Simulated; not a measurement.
One composition, many first guesses: WCl5, drawn as [Cl][W]([Cl])([Cl])([Cl])[Cl]. Multiplicity 2 throughout.

Atoms are numbered as in this geometry, which each start damages in one way:

```xyz
6

W     -0.0005     0.0003    -0.0007
Cl     1.8560    -0.3962    -1.1555
Cl     0.9513    -0.9886     1.8676
Cl    -0.9510     0.9899    -1.8669
Cl    -1.6292    -1.5099     0.0344
Cl    -0.2267     1.9044     1.1211
```
Charge 0, spin multiplicity 2.

Level of theory: B3LYP (VWN5)/def2-TZVP with def2 ECPs, unrestricted.

|  | start | first stationary point | final structure | point group | ΔE (kcal/mol) |
|---|---|---|---|---|---|
| A | all coordinates scaled by 0.88 | minimum | same bonds | C2v | 0.0 |
| B | positions of W1 and Cl3 exchanged | very flat minimum | complex of Cl3W + Cl + Cl (closest contact Cl···Cl 2.8 Å) | C2v | 127.4 |
| C | bond W1-Cl3 stretched by 1.4 A | minimum | same bonds | C2v | 0.0 |
| D | bond W1-Cl4 stretched by 0.9 A | minimum | same bonds | Cs (very nearly C2v) | 0.0 |

ΔE is the electronic energy of the final structure above the lowest one found. Bonds are judged by distance (1.2 times the sum of covalent radii, 1.32 for bridging hydrogen, 1.5 where pieces are held stiffly; atoms across a flat four-ring of two O, N, S or halogen bridges, and doubly bridged s-block atoms, are not joined). These are local relaxations, not a global search.
Spin–orbit coupling is left out, which matters for heavy atoms. The multiplicity was held at 2; other spin states were not compared, and one may lie lower.
B: <S²> is 2.32 against 0.75 for a pure state, so the energy is that of a mixture of spin states.
B: Which piece holds the spin is not read from the run.
B: Distances between the pieces and their soft modes are only loosely converged.
